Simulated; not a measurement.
Reactions of GeH$_{6}$Sn (`[GeH3][SnH3]`).

Calculated with an electronic-structure code (gas phase, PBE0-D4/def2-TZVP geometries, no zero-point term in ΔE). CCSD(T)/CBS is the MP2 limit (def2-TZVPP, def2-QZVPP) plus CCSD(T) − MP2 in def2-TZVPP, frozen cores. This one scheme is used for every species. Functionals use def2-TZVPP. No spin–orbit coupling; open shells (•) take unrestricted orbitals. def2 core potentials past Kr. For Br, Ge, Sn outer-core shells are correlated without core-valence functions, which leaves a few kJ/mol of doubt a bond. Scalar relativity is left out up to krypton. Each species was taken in one conformer, which may not be the lowest.

```tsv
reaction	CCSD(T)/CBS(def2) (eV)
`[GeH3][SnH3]` + `OCBCl` → `ClBC[O][GeH3]` + `[SnH4]`	0.40
`[GeH3][SnH3]` + `BO` → `B[O][GeH3]` + `[SnH4]`	0.31
`[GeH3][SnH3]` + `N[SiH](F)Cl` → `F[SiH](Cl)[NH][GeH3]` + `[SnH4]`	?
`[GeH3][SnH3]` + HCl → `[Cl][SnH3]` + GeH₄	-0.44
`[GeH3][SnH3]` + `[CH3]`• → `[GeH3][SnH2]`• + CH₄	?
`[GeH3][SnH3]` + H₂S → `[SH][GeH3]` + `[SnH4]`	?
`[GeH3][SnH3]` + H₂O → `[OH][SnH3]` + GeH₄	0.37
`[GeH3][SnH3]` + H₂ → `[SnH4]` + GeH₄	0.33
`[GeH3][SnH3]` + `CCO` → `CC[O][GeH3]` + `[SnH4]`	0.29
`[GeH3][SnH3]` + `C=C(Br)OC` → `C[O][SnH3]` + `C=[C]([GeH3])Br`	-0.12
```

(1) Fill in the missing values. (Estimate.)

Largest T1 diagnostic: 0.014, for `BO`.

Answers

(1) The program gave: `[GeH3][SnH3]` + `N[SiH](F)Cl` → `F[SiH](Cl)[NH][GeH3]` + `[SnH4]`: +0.41 eV; `[GeH3][SnH3]` + `[CH3]`• → `[GeH3][SnH2]`• + CH₄: -1.43 eV; `[GeH3][SnH3]` + H₂S → `[SH][GeH3]` + `[SnH4]`: +0.10 eV.

Wall-clock times of runs on species here (2 to 12 atoms): PBE0-D4/def2-TZVPP single point (24 runs), 0.05 to 13 s each; PBE0-D4/def2-TZVP vibrational analysis (20 runs), 0.15 s to 2.9 min each. They ran on 2 to 4 threads of various AMD EPYC, Arm Neoverse and Intel Xeon processors (where recorded). Some hosts were shared with other jobs. The program was a development build.
